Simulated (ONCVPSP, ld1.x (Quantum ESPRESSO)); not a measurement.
Pseudopotentials across the periodic table

Generated with ld1.x 7.5 (TM, RRKJ, ultrasoft, PAW), atompaw 4.2 or ONCVPSP 4.0.1. The cutoff is in Ry: for ld1.x and atompaw files where the sum of valence levels is converged to 10 mRy in a Bessel basis, for ONCV files where the hardest occupied wave has 1 mHa per electron of residual kinetic energy. The error is the largest all-electron minus pseudo excitation energy over each file’s own test configurations (ionisations up to +4, promotions, holes and added fractions of an electron), all of which were solved. The labels leave out finer settings (local radius, basis sizes, second energies), which also bear on the numbers. Spin-polarised tests are not counted. The rows are a selection from randomly drawn settings: files with unsolved tests, undetermined cutoffs or missed reference levels are left out.

A true bound ghost makes a file unfit for plane-wave use even where its test errors are small: the radial tests pick states by their node count and pass the ghost by.

```tsv
element	potential	cutoff (Ry)	largest error (meV)	bound ghosts
H	ONCV, LDA (Perdew-Wang 92), scalar-relativistic, rc 1.30 (s), local smoothed, core correction no, reference 1s0.75, qcut 6.1, projectors 3	26	+0.8	none
B	ONCV, LDA (Perdew-Wang 92), scalar-relativistic, rc 1.20/2.80/2.75 (spd), local smoothed, core correction no, reference 2s2 2p1, qcut 5.6/4/3, projectors 3/2/2	24	+321	s
S	ONCV, revPBE, scalar-relativistic, rc 0.95/0.85/0.95 (spd), local smoothed, core correction yes, reference 2s2 2p6 3s2 3p4, qcut 13/19.2/10.7, projectors 3/2/2	265	+661	none
As	RRKJ, PBE, scalar-relativistic, rc 1.35/1.70/0.90 (spd), local smoothed, core correction no, reference 3d10 4s2 4p3	230	-425	s
Sb	TM, PBE, scalar-relativistic, rc 1.40/1.48/1.50 (spd), local s, core correction yes, reference 5s2 5p2	120	-73	p, d
Dy	ONCV, PBEsol, scalar-relativistic, rc 2.15/2.35/3.00 (spd), local smoothed, core correction yes, reference 5s2 5p6 5d1 6s1.5 6p0.5, qcut 4.3/5.3/6.4, projectors 2/2/1	18	-238	none
Am	TM, PBE, scalar-relativistic, rc 1.30/2.30/3.10/3.30 (spdf), local s, core correction no, reference 6s2 6p6 6d1 7s0 7p0	60	+338	none
Md	ONCV, LDA (Perdew-Wang 92), non-relativistic, rc 2.05/1.85/3.65 (spd), local smoothed, core correction yes, reference 6s2 6p6 6d1 7s2, qcut 5.7/6.2/4.5, projectors 2/3/1	33	-35	none
```

Fill in the row for Ir: ONCV, Wu-Cohen, scalar-relativistic, rc 1.35/1.75/2.45 (spd), local smoothed, core correction no, reference 5s2 5p6 5d7 6s1.75, qcut 8/9.8/5.4, projectors 2/2/1.

cutoff 55 Ry, largest error -261 meV, bound ghosts: none.

Run times: 9 timed runs behind this needed 1.4 to 9.2 s of wall time each (median 5.1 s), on one thread (processor not recorded).
